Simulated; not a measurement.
`C=CCN[SiH2]Cl` + CH₃OH → `CO[SiH2]Cl` + `C=CCN`  (ligand exchange at the Si–N bond)

Isolated molecules relaxed with PBE0-D4/def2-TZVP; ΔE leaves out vibrations. CBS: MP2 limit from def2 TZ/QZ plus the TZ coupled-cluster correction, frozen cores. This one scheme is used for every species. DFT in def2-TZVPP. B3LYP here is the variant with VWN-RPA as its local correlation; programs differ in this. Each species was taken in one conformer, which may not be the lowest.

`C=CCN[SiH2]Cl`:

```xyz
14

C     1.911    0.414   -1.223
C     0.655    0.752   -1.474
C    -0.505    0.537   -0.554
N    -0.141    0.036    0.751
Si   -1.012   -1.146    1.600
Cl   -2.836   -0.504    2.348
H     2.187   -0.079   -0.298
H     2.698    0.608   -1.941
H     0.405    1.234   -2.417
H    -1.073    1.476   -0.483
H    -1.194   -0.178   -1.020
H     0.454    0.665    1.269
H    -0.206   -1.564    2.767
H    -1.343   -2.251    0.674
```

CH₃OH:

Cartesian coordinates in Å:
```
C 0.130 -0.317 0.096
O -0.653 0.849 0.202
H -0.078 -0.923 0.978
H 1.205 -0.099 0.079
H -0.121 -0.910 -0.792
H -0.484 1.400 -0.564
```

`CO[SiH2]Cl`:

Cartesian coordinates in Å:
```
C -1.003 -0.093 0.947
O -0.268 -0.763 -0.057
Si 0.986 -0.116 -0.863
Cl 0.396 1.529 -1.949
H -1.667 -0.817 1.419
H -1.606 0.712 0.516
H -0.343 0.330 1.712
H 1.471 -1.149 -1.796
H 2.033 0.365 0.070
```

`C=CCN`:

Z-matrix (Å, degrees):
```
C
C 1 1.493
N 1 1.460 2 110.9
H 1 1.104 2 108.2 3 -124.6
H 1 1.094 2 109.2 3 119.5
C 2 1.324 1 125.0 3 -124.3
H 2 1.090 1 115.8 3 56.6
H 3 1.013 1 110.2 2 -176.0
H 3 1.013 1 110.1 2 -58.7
H 6 1.084 2 121.7 1 -178.7
H 6 1.086 2 121.3 1 1.3
```

```csv
species,B3LYP energy (Eh)
`C=CCN[SiH2]Cl`,-923.76143
CH₃OH,-115.77851
`CO[SiH2]Cl`,-866.22667
`C=CCN`,-173.32673
```

Work out ΔE.

ΔE = (-866.22667) + (-173.32673) − (-923.76143) − (-115.77851) = -0.01346 Eh = -35.3 kJ/mol. CCSD(T)/CBS gives -31.5 kJ/mol.

Largest T1 diagnostic among the species: 0.010.

In def2-TZVPP, CCSD(T) changes the Hartree–Fock value by +10.5 kJ/mol (the triples alone add +1.4 kJ/mol) and MP2 changes it by +11.7 kJ/mol. The D4 term adds +5.0 kJ/mol with B3LYP and +3.1 kJ/mol with PBE0; it sums over pairs of atoms, weighted by their polarisabilities, and B3LYP, whose exchange is more repulsive, gets the larger term.

Wall times of runs on species here (6 to 14 atoms): PBE0-D4/def2-TZVPP single point (4 runs), 1.2 to 17 s each on 2 threads, plus one NVIDIA H100 GPU for one of the runs; PBE0-D4/def2-TZVP relaxation (4 runs), 6 s to 2 min each on 2 threads, plus one NVIDIA H100 GPU for one of the runs; CCSD(T)/def2-TZVPP single point (4 runs), 6.5 to 61 s each on 2 threads, plus one NVIDIA H100 GPU for one of the runs; PBE0-D4/def2-TZVP vibrational analysis (3 runs), 29 s to 2 min each on 2 threads. The processor was AMD EPYC 7R13 (where recorded). Some hosts and some GPUs were shared with other jobs. The program was a development build.
